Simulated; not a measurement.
A nudged elastic band was laid between two geometries of H5NOSi2 (9 atoms, charge 0, multiplicity 1).

These are results of RKS BLYP-D4/def2-SVP, not measurements.

```json
{
 "movable images": "7",
 "climbing image": "yes",
 "spring": "5.0 eV/Å²",
 "optimiser": "quadratic models (default)",
 "start path": "IDPP",
 "force threshold": "0.05 eV/Å",
 "iteration limit": "60",
 "end points": "relaxed"
}
```

First end point:

```xyz
9
Properties=species:S:1:pos:R:3
N -0.779 2.044 -0.981
Si -1.420 0.613 -0.234
O 0.068 -0.165 0.078
Si 0.693 -1.572 0.742
H 0.221 2.233 -1.124
H -1.376 2.799 -1.329
H -0.403 -2.482 1.225
H 1.504 -2.293 -0.293
H 1.582 -1.224 1.900
```

Last end point:

```xyz
9
Properties=species:S:1:pos:R:3
N -0.780 2.046 -0.976
Si -1.420 0.608 -0.242
O 0.069 -0.165 0.075
Si 0.693 -1.573 0.739
H -1.378 2.802 -1.322
H 0.220 2.239 -1.113
H -0.403 -2.482 1.222
H 1.504 -2.295 -0.296
H 1.583 -1.226 1.896
```

Problem. What changes between the two ends?

Solution. No bond is made or broken. The dihedral H6–N1–Si2–O3 goes from 180 to 0°. The two ends are copies of one structure, up to a mirror image or an exchange of like atoms.

Problem. What energy profile does the band end with?

Solution. It converged. The highest image is number 4 of 0 to 8, 0.73 eV above the ends, which have the same energy within 2 meV. A vibrational analysis at the climbing image gives one clearly imaginary mode, 495i cm⁻¹: a first-order saddle point.

```csv
image,path coordinate (Å),energy (eV),dihedral H6–N1–Si2–O3 (°)
0,0.00,0.00,180
1,0.58,0.01,-179
2,1.15,0.10,-155
3,1.73,0.48,-108
4,2.30,0.73,-62
5,2.85,0.49,-30
6,3.41,0.12,-10
7,3.96,0.01,-1
8,4.51,0.00,0
```

Problem. What is the geometry of the highest image?

Solution. 
```xyz
9
Properties=species:S:1:pos:R:3
N -1.023 1.986 -1.272
Si -1.462 0.474 -0.445
O 0.038 -0.139 0.095
Si 0.720 -1.447 0.914
H -0.415 1.875 -2.101
H -0.582 2.710 -0.683
H -0.318 -2.472 1.276
H 1.753 -2.083 0.034
H 1.377 -0.950 2.166
```

Problem. What are the harmonic wavenumbers there?

Solution. 495i, 67, 89, 109, 256, 482, 580, 593, 708, 713, 747, 928, 930, 944, 992, 1469, 2147, 2164, 2166, 3341, 3425 cm⁻¹.

The run took 2.2 min on 1 thread of Arm Neoverse V2, with other jobs on the host, peak memory 0.12 GiB.
